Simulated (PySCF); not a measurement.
Structure problem from calculated spectra and properties.

Formula: C3H5F3O.

- Rotational structure: rotational constants A, B, C: 5.046, 1.458, 1.441 GHz [PBE0-D3(BJ)/def2-TZVP]
- 1H NMR: chemical shifts (computed TMS as zero) by class: 3.87 (2 H), 2.19 (2 H), 0.12 (1 H) ppm [GIAO B97-2/pcSseg-2]
- 13C NMR: chemical shifts (computed TMS as zero) by class: 136.5 (1 C), 62.5 (1 C), 42.9 (1 C) ppm [GIAO B97-2/pcSseg-2]
- Dipole: 1.96 D [B97-2/pcSseg-2]
- NMR, other nuclei: isotropic shieldings of nuclei other than C and H, by class: 297 (1 O), 254 (3 F) ppm [GIAO B97-2/pcSseg-2]

Electronic properties: PySCF, gas phase, density fitting. Levels stand in brackets. One conformer (not necessarily the lowest) at the PBE0-D3(BJ)/def2-TZVP geometry, without solvent, vibrations or thermal averaging. NMR values are class means; diastereotopic atoms form classes of their own.

Problem. Give a SMILES that accounts for the data.

Solution. Numbering: `[OH:1][CH2:2][CH2:3][C:4]([F:5])([F:6])[F:7]`. Its formula, C3H5F3O, gives 0 degrees of unsaturation, so no ring and no π bond. 3 carbons fall into 3 classes; from least to most shielded: CF3 carbon [C4] (136.5 ppm), carbinol carbon (C–OH) [C2] (62.5 ppm), chain CH2 carbon [C3] (42.9 ppm). Hydrogen classes from least to most shielded: 2 H on a carbinol carbon (C–OH), C2 (3.87 ppm), 2 H on a chain CH2 carbon, C3 (2.19 ppm), 1 H on an alcohol oxygen, O1 (0.12 ppm). The other shieldings belong to: 297 ppm, alcohol oxygen [O1]; 254 ppm, fluorine of a CF3 group [F5/F6/F7]. By its constants the optimised geometry is a nearly prolate symmetric top. Structure: CF3(CH2)2OH, `OCCC(F)(F)F`. Computed isomers that give other values at the same levels: `C[C@H](O)C(F)(F)F` (13C chemical shifts (computed TMS as zero) by class: 137.0 (1 C), 73.5 (1 C), 16.3 (1 C) ppm); `COCC(F)(F)F` (13C chemical shifts (computed TMS as zero) by class: 136.2 (1 C), 74.9 (1 C), 63.6 (1 C) ppm). The assignments are read from this structure; whether some other isomer fits the data as well wasn't checked.

Shape of the structure used: `[OH:1][CH2:2][CH2:3][C:4]([F:5])([F:6])[F:7]`: O1–C2–C3–C4 -178°, C2–C3–C4–F5 179°, H–O1–C2–C3 -70°.

Wall time of the runs with 12 atoms in the input: B97-2/pcSseg-2 NMR shielding (3 runs), 37 to 43 s each; PBE0-D3(BJ)/def2-TZVP geometry optimisation, 3.4 min. They ran on one thread of various AMD EPYC and Arm Neoverse processors. This isn't a like-for-like benchmark. The hosts were shared with other jobs.
